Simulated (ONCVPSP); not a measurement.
Cm (Z = 96): one change to an ONCV potential, before and after

```json
{
  "Element": "curium (Cm)",
  "Generator": "ONCVPSP 4.0.1",
  "Type": "optimised norm-conserving Vanderbilt (ONCV)",
  "Functional": "LDA (Perdew-Zunger)",
  "Relativity": "scalar-relativistic",
  "Frozen core": "[Xe] 4f14 5d10",
  "Valence charge": "18",
  "Reference configuration": "5f6.5 6s2 6p6 6d1.5 7s2",
  "Partial waves": "6s+7s: rc 1.75 bohr, ncon 4, nbas 8, qcut 5.8 1/bohr, 2 projectors; 6p: rc 2.65 bohr, ncon 4, nbas 8, qcut 5.2 1/bohr, 2 projectors, debl 2 Ha; 6d: rc 3.85 bohr, ncon 4, nbas 8, qcut 4.5 1/bohr, 2 projectors, debl 0.6 Ha; 5f: rc 1.80 bohr, ncon 5, nbas 10, qcut 8.7 1/bohr, 3 projectors, debl 0.5 Ha",
  "Local potential": "polynomial inside 1.40 bohr (lpopt 5, dvloc0 -1 Ha)",
  "Core correction": "polynomial model core, fcfact 0.2"
}
```

Change: all radii but the core radius scaled by about 1.15 (s 2.02, p 3.04, d 4.44, f 2.08 bohr); local potential polynomial inside 1.62 bohr (lpopt 5, dvloc0 -1 Ha).

Cutoffs: the cutoffs (Ha) at which the residual kinetic energy of the hardest occupied pseudo-wave falls to 1 and 0.1 mHa per electron; they do not see the model core or the augmentation charge, which bear on the density cutoff. Errors are all-electron minus pseudo energies relative to the spin-unpolarised reference configuration.

Q: Predict the effect on cutoff, ghosts and configuration errors.

A: The potential gets softer (35 Ha and 70 Ha → 31 Ha and 34 Ha); the bound ghost in f, s disappears; of the 4 tests that both files solve, the error grows in 1 and shrinks in 3 by more than 15 % and 0.3 meV (median size 17.9 → 6.2 meV). A larger radius leaves more room for a smooth pseudo-wave, so fewer plane waves are needed.

```tsv
quantity	base	changed
cutoff, loose	35 Ha	31 Ha
cutoff, tight	70 Ha	34 Ha
loose cutoff by channel	s 15 Ha, p 5.7 Ha, d 5.5 Ha, f 35 Ha	s 13 Ha, p 6.4 Ha, d 4.9 Ha, f 31 Ha
bound ghosts	s, f	none
GHOST(+) flags under 300 eV	p at 60.9 eV	s at 44.4 eV, d at 72.9 eV, p at 91.4 eV
error for 5f7 6s2 6p6 6d1 7s2, meV [ΔE -2.76 eV]	-18	-8.6
error for 5f7 6s2 6p6 6d1 7s1, meV [ΔE 4.63 eV]	-18	-3.8
error for 5f7 6s2 6p6 6d1 7s0, meV [ΔE 17.78 eV]	-21	-2.6
error for 5f7 6s2 6p6 6d2 7s0, meV [ΔE 6.83 eV]	-7.0	+17
rms error of d²Exc/dni dnj with the model core, mHa	1.53	1.68
```

 A true bound ghost makes a file unfit for plane-wave use even where its test errors are small: the radial tests pick states by their node count and pass the ghost by.

Cost: of two timed runs behind this, the shorter needed 5.9 s of wall time and the longer 6 s, on one thread (processor not recorded).
